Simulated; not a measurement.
Basis-set extrapolation for C₂H₈BFSi, SMILES `B[SiH](F)CC` (PBE0-D4/def2-TZVP geometry, frozen core). Multiplicity 1, RHF reference.

|  | def2-TZVPP | def2-QZVPP |
| --- | --- | --- |
| HF | -493.584027 | -493.603016 |
| MP2 correlation | -0.821773 | -0.884082 |
| CCSD(T) correlation | -0.906829 | not run |

Energies in hartree. Use E(X) = E(∞) + A·exp(−7.88·√X) for Hartree–Fock and E(X) = E(∞) + B·X^(−2.97) for correlation, with X = 3 and 4, and add CCSD(T) minus MP2 of the smaller set to the MP2 limit.

Problem. What is the CCSD(T) energy at the basis-set limit?

Solution. HF limit: -493.603016 + (-0.018989) × 0.13774 = -493.60563. MP2 limit: -0.884082 + (-0.062309) × 0.74074 = -0.93024. Higher-order term: -0.906829 − (-0.821773) = -0.08506. Total: -494.62093 hartree, 341.5 kJ/mol below CCSD(T)/def2-TZVPP.

Wall times of runs on this molecule (13 atoms): PBE0-D4/def2-TZVPP single point, 2.7 s; CCSD(T)/def2-TZVPP single point, 3.1 min. They ran on 4 threads of Arm Neoverse V2. The hosts were shared, so the times are rough. The program was a development build.
